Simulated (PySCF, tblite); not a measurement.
Isomers of C5H9NSi. Level: GFN2-xTB in tblite, geometry and Hessian alike; calculated harmonic values, unscaled, isolated species. The method is semi-empirical: single wavenumbers can be off by several per cent or more. Modes of hydrogen on silicon can be 10 to 20 % off. One conformer each.

Electronic energies: PBE0/pcSseg-1 single points on the GFN2-xTB geometries (PySCF, gas phase).

```json
{"SMILES": "C=C(C#N)[C@H](C)[SiH3]", "electronic energy, lowest = 0 (kcal/mol)": "1.2"}
{"SMILES": "C=C(C#N)CC[SiH3]", "electronic energy, lowest = 0 (kcal/mol)": "0.2"}
{"SMILES": "C=C/N=C/C(=C)[SiH3]", "electronic energy, lowest = 0 (kcal/mol)": "14.7"}
{"SMILES": "N#CC/C=C/C[SiH3]", "electronic energy, lowest = 0 (kcal/mol)": "0.0"}
{"SMILES": "C=C[Si@H](N)C1C=C1", "electronic energy, lowest = 0 (kcal/mol)": "30.1"}
```

Question: How do GFN2-xTB zero-point energies change the relative energies?

Answer: 
```csv
SMILES,ZPE (kcal/mol),of it from modes above 1550 cm⁻¹,electronic (kcal/mol),"with ZPE, lowest = 0 (kcal/mol)",lowest mode (cm⁻¹),rings
N#CC/C=C/C[SiH3],74.7,41.3,0.0,0.0,29,0
C=C(C#N)CC[SiH3],75.0,41.4,0.2,0.4,48,0
C=C(C#N)[C@H](C)[SiH3],74.9,41.6,1.2,1.3,43,0
C=C/N=C/C(=C)[SiH3],73.4,42.7,14.7,13.4,68,0
C=C[Si@H](N)C1C=C1,75.8,44.5,30.1,31.2,19,1
```

The zero-point energies span 2.4 kcal/mol, from `C=C/N=C/C(=C)[SiH3]` to `C=C[Si@H](N)C1C=C1`. The order is unchanged.

Question: And how do the electronic energies of GFN2-xTB itself compare?

Answer: `N#CC/C=C/C[SiH3]` 0.3; `C=C(C#N)CC[SiH3]` 1.6; `C=C(C#N)[C@H](C)[SiH3]` 0.0; `C=C/N=C/C(=C)[SiH3]` 9.3; `C=C[Si@H](N)C1C=C1` 47.6 kcal/mol, lowest = 0. Against the energies above, taken from the same isomer `N#CC/C=C/C[SiH3]`, the largest difference is 17.2 kcal/mol.

Question: What do entropy and thermal enthalpy add at 298.15 K and 1 bar (rigid rotor, harmonic oscillator, one conformer each)?

Answer: 
```tsv
SMILES	point group	symmetry number	S (cal/(mol K))	H − H(0) (kcal/mol)	ZPE + H − H(0) − TS (kcal/mol)
N#CC/C=C/C[SiH3]	C1	1	96.8	6.52	52.4
C=C(C#N)CC[SiH3]	C1	1	95.7	6.48	52.9
C=C(C#N)[C@H](C)[SiH3]	C1	1	94.2	6.53	53.3
C=C/N=C/C(=C)[SiH3]	Cs	1	93.6	6.44	51.9
```

Not tabulated: `C=C[Si@H](N)C1C=C1` (lowest mode only 19 cm⁻¹).

Wall times with 16 atoms in the input, where recorded: PBE0/pcSseg-1 NMR shielding in PySCF (5 runs), 17 to 76 s each. They ran on one thread of various AMD EPYC, Arm Neoverse and Intel Xeon processors (where recorded). Some hosts were shared, so the times are rough.
